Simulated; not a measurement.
C2H7AlSi can be A, `C[SiH]1[CH2][AlH]1`, or B, `[CH3][Al]1[CH2][SiH2]1`.

Gas-phase electronic energies from the program, PBE0-D4/def2-TZVP geometries. CCSD(T)/CBS adds triple-zeta CCSD(T) − MP2 to the extrapolated MP2 energy (def2 sets, frozen cores). DFT in def2-TZVPP. B3LYP here is the variant with VWN-RPA as its local correlation; programs differ in this.

A:

```xyz
11

C     1.082   -1.550    0.140
Si   -0.451   -0.472    0.080
C    -0.316    1.396    0.458
Al   -1.204    1.261   -1.280
H     1.414   -1.680    1.174
H     1.897   -1.101   -0.431
H     0.876   -2.537   -0.281
H    -1.542   -1.077    0.900
H    -0.619    1.812    1.418
H     0.698    1.755    0.218
H    -1.835    2.194   -2.395
```

B:

```xyz
11

C    -1.566    1.366    1.113
Al   -0.275    0.136    0.336
C     0.735   -0.208   -1.297
Si    1.264   -1.572   -0.043
H    -1.114    2.356    1.232
H    -2.425    1.484    0.445
H    -1.928    1.035    2.088
H     0.045   -0.628   -2.042
H     1.491    0.383   -1.812
H     1.118   -2.993   -0.469
H     2.655   -1.358    0.449
```

Problem. Which is lower in electronic energy at CCSD(T)/CBS, and by how much? (Best estimate.)

Solution. The program gave: B, by 7.7 kJ/mol.

Problem. Give E(B) − E(A) in kJ/mol with B2PLYP, LDA (SPW92), PBE-D4, B3LYP, CCSD/def2-TZVPP, B3LYP-D4, r2SCAN-D4. (An estimate is asked.)

Solution. Computed: B2PLYP -9.7, LDA (SPW92) -8.3, PBE-D4 -8.6, B3LYP -11.1, CCSD/def2-TZVPP -8.1, B3LYP-D4 -8.4, r2SCAN-D4 -9.2. None reverses the order clearly.

Problem. Does the order hold for the free energy at 298.15 K (harmonic terms from PBE0-D4)? (Estimate.)

Solution. Computed: Yes: G(B) − G(A) = -12.0 kJ/mol. Modes under 60 cm⁻¹, often nearly free rotors, make the harmonic entropy too high.

Largest T1 diagnostic: 0.012.

Leaving LDA and LC-ωPBE aside and taking each functional with its dispersion term where it has one, the values, not all of them listed here, spread over 9.1 kJ/mol, from B2PLYP to B97M-V. From BLYP to BHLYP (50 % exact exchange), in def2-TZVPP and without D4, E(B) − E(A) moves by +3.2 kJ/mol.

Wall-clock times of runs on species here (11 atoms): PBE-D4/def2-TZVPP single point (2 runs), 2.9 to 4.3 s each; PBE0-D4/def2-TZVPP single point (2 runs), 3.2 to 4.8 s each; r2SCAN-D4/def2-TZVPP single point (2 runs), 4.7 to 8 s each; B97M-V/def2-TZVPP single point (2 runs), 9 to 15 s each; PBE0-D4/def2-TZVP relaxation (2 runs), 51 s to 2 min each; CCSD(T)/def2-TZVPP single point (2 runs), 4.6 to 8.8 min each. They ran on 2 threads of AMD EPYC 9B14 or Arm Neoverse V1. The hosts were shared, and the program was a development build.
